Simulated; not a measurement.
Stretching the N5–H6 bond in AlH6N (SMILES N.[AlH3]) (multiplicity 1 held, fragments rigid). Energies count from the point at 1.016 Å.
Geometry at that point (charge 0, multiplicity 1):
```tsv
atom	x (Å)	y (Å)	z (Å)
Al	-0.6463	-0.1085	0.4767
H	0.0671	-0.8154	1.7178
H	-1.0928	1.4142	0.6527
H	-1.5252	-1.0271	-0.4891
N	1.0080	0.1692	-0.7435
H	0.7469	0.6228	-1.6143
H	1.4448	-0.7187	-0.9734
H	1.7049	0.7502	-0.2863
```

R- and RO- levels are restricted; in cc, def2 and unpolarised 6-31G sets they are followed outwards from rest. Active spaces are followed from a long bond inwards. Levels need not reach the same state.

Frozen-core correlation.

Codes used: the program with Gaussian orbitals. Each number belongs to the level named beside it.

R-PBE/cc-pV(T+d)Z gives 584.6 kJ/mol for the energy at R = 3.251 Å.

Task: Where do these levels fall relative to PBE: R-r2SCAN/cc-pV(T+d)Z, R-wB97X-V/cc-pV(T+d)Z, R-MP2/cc-pV(T+d)Z, R-CCSD(T)/cc-pV(T+d)Z, SC-NEVPT2 on CASSCF(2,2)/cc-pV(T+d)Z, FIC-MRCISD+Q on CASSCF(2,2)/cc-pV(T+d)Z.

Result: R-r2SCAN/cc-pV(T+d)Z 45.8; R-wB97X-V/cc-pV(T+d)Z 184.4; R-MP2/cc-pV(T+d)Z 31.3; R-CCSD(T)/cc-pV(T+d)Z -99.2; SC-NEVPT2 on CASSCF(2,2)/cc-pV(T+d)Z -64.2; FIC-MRCISD+Q on CASSCF(2,2)/cc-pV(T+d)Z -69.7 kJ/mol. 3 of 6 lie above PBE; the widest gap is to R-wB97X-V/cc-pV(T+d)Z. This far out on a bond-breaking curve restricted CCSD(T) breaks down and tends to turn over, so its value here, below both multireference levels, reflects a failure of the method and is not the bond's true energy.

Doubts at one or more of the structures used: a restricted determinant that unrestricted orbitals would lower (R-PBE/cc-pV(T+d)Z, R-r2SCAN/cc-pV(T+d)Z, R-wB97X-V/cc-pV(T+d)Z, R-MP2/cc-pV(T+d)Z, R-CCSD(T)/cc-pV(T+d)Z); other coupled-cluster roots lie near (R-CCSD(T)/cc-pV(T+d)Z).
